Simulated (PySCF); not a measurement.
CCl3, doublet, geometry from GFN2-xTB.

Input for PySCF:
```python
from pyscf import gto, scf, dft

mol = gto.Mole()
mol.atom = '''
    C    -0.004950   -0.005289    0.303986
    Cl   -0.000024    1.675961   -0.006623
    Cl    1.451799   -0.836933   -0.026704
    Cl   -1.450028   -0.837161   -0.073962
'''
mol.basis = 'sto-3g'
mol.charge = 0
mol.spin = 1
mol.verbose = 4
mol.build()

mf = dft.UKS(mol)
mf.xc = 'pbe'
mf.kernel()
mf.analyze()
```

Q: What is the computed number of basis functions (PBE/STO-3G run with PySCF)?

A: 32

Q: Estimate the HOMO energy that PBE/STO-3G returns for this input.

A: -3.46 eV

Q: Give the nuclear repulsion energy at the level PBE/STO-3G.

A: 252.7962 Eh

Q: Predict the total energy from PBE/STO-3G.

A: -1402.4609 Eh

Q: What is the computed <S^2> (PBE/STO-3G)?

A: 0.752

Q: What dipole moment does PBE/STO-3G give?

A: 0.06 D

These values belong to the state on which the SCF converged, which isn't shown to be the lowest.
